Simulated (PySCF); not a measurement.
B(H)3(CO) anion (CH₃BO), SMILES B.[C-]#[O+] (of its parts, which are bonded in the computed structure), charge -1, multiplicity 2. Atoms are numbered in the order given.

```xyz
6

B     -0.1027    -1.3167     0.0000
H     -1.3438    -1.3658     0.0000
H      0.3777    -1.8571    -1.0021
H      0.3777    -1.8571     1.0021
O     -0.1588     1.2902     0.0000
C      0.3955     0.2236     0.0000
```
Charge -1, spin multiplicity 2.

Geometry optimised at B3LYP-D3(BJ)/def2-SVPD. The multiplicity is an assumed one; other spin states were not compared. The isomer is the one that the SMILES or the coordinates give; other isomers of the formula were not compared.

Two levels are set side by side: PBE/pcH-1 (PySCF) and PBE0/pcH-1 (PySCF). Contact hyperfine couplings, same geometry. Differences are taken from unrounded values.

```
quantity                       PBE0    PBE  PBE minus PBE0
----------------------------  -----  -----  --------------
A(iso) of 11B, atom B1 (MHz)  104.1  112.9             8.8
A(iso) of 1H, atom H2 (MHz)    56.0   57.5             1.5
A(iso) of 1H, atom H3 (MHz)    -8.1   -8.0             0.0
A(iso) of 1H, atom H4 (MHz)    -8.1   -8.0             0.0
A(iso) of 17O, atom O5 (MHz)  -34.4  -23.1            11.2
A(iso) of 13C, atom C6 (MHz)  141.6  132.1            -9.5
```

Rough cost on one machine, each run with all the roots and properties that it gave: PBE0 against PBE within a factor of 2.
